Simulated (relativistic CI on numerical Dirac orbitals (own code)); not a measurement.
## One change at a time: At64+

Base calculation: Dirac-Coulomb-Breit CI, separate exchange-only KLI orbitals for each configuration, model QED, unscaled Slater integrals.

Configuration list (outside the closed core [Ne]): 3s2 3p6 3d3, 3s2 3p5 3d4, 3s 3p6 3d4, 3s2 3p6 3d2 4s, 3s2 3p6 3d2 4p, 3s2 3p6 3d2 4d, 3s2 3p5 3d3 4s, 3s2 3p6 3d2 4f, 3s2 3p5 3d3 4p, 3s 3p6 3d3 4s, 3s2 3p6 3d 4s 4p, 3p6 3d4 4p, 3s 3p6 3d3 4p, 3s2 3p6 3d2 5s, 3s2 3p6 3d2 5p, 3s2 3p6 3d 4p 4d, 3s2 3p6 3d2 5d, 3s2 3p6 3d2 5f, 3s2 3p6 3d2 5g, 3s 3p6 3d2 4s 4p, 3s2 3p6 3d2 6s, 3p6 3d5, 3p5 3d6, 3p5 3d5 4s, 3s2 3p6 3d 4s2, 3s2 3p6 4s2 4p, 3s2 3p6 4s2 4d, 3p6 3d4 4s, 3p5 3d4 4s2, 3s2 3p6 3d 4s 4d, 3s2 3p6 4s 4p 4d, 3s2 3p6 4s 4d2, 3s2 3p5 3d 4s2 4d, 3s2 3p6 3d 4p2, 3s2 3p6 4s 4p2, 3s2 3p6 4p3, 3s2 3p6 4p2 4d, 3s2 3p5 3d 4s 4p2, 3s2 3p6 3d 4d2, 3s2 3p6 4p 4d2, 3s2 3p6 4d3, 3s2 3p5 3d 4s 4d2, 3s 3p6 3d2 4s2, 3s 3p6 3d 4s2 4p, 3s 3p6 3d 4s2 4d. Double excitations out of closed p, d and f shells are left out; levels of such configurations are missing from the list, as are those of other unlisted configurations, and high levels can miss mixing partners. These lack a partner that the ground configuration has and come out too high: 3s2 3p5 3d3 4p.

Variants: (1) Breit term removed. Shifts of the energy above 3s2 3p6 3d3 2D_3/2, in eV, for the lowest level and the first level of each name with at least 55 % of one term (blank where a level changes its place among those of its configuration and J or its character, or is not in the variant):

```csv
Level,Base,Δ(1)
3s2 3p6 3d3 2D_3/2,0.000,0.000
3s2 3p6 3d3 4F_5/2,131.455,+3.256
3s2 3p6 3d3 4P_1/2,145.649,+3.163
3s2 3p6 3d3 4F_7/2,273.175,+6.799
3s2 3p6 3d3 2P_1/2,289.706,+5.982
3s2 3p6 3d3 2H_11/2,289.750,+9.625
3s2 3p6 3d3 2F_7/2,301.905,+7.585
3s2 3p5 3d4 2I°_13/2,634.413,+12.981
3s2 3p5 3d4 2H°_11/2,637.896,+11.662
```

At this charge energies of transitions that change n are usually good to better than 1 %, and those within a shell (Δn = 0) to a few per cent.

Ionisation energy from the two ground configurations alone: base 7229.94 eV; Breit term removed 7238.18 eV. The NIST ASD value (theoretical) is 7230 eV.

LS names give the leading component of a level, which can be under half, so a name can repeat, a term be missing and a line seem to break the LS rules.

Cost: of two timed runs behind this, the shorter took 5.5 s of wall time and the longer 8.4 s, on one thread of Arm Neoverse N1. The hosts were shared with other jobs, which can slow a run.
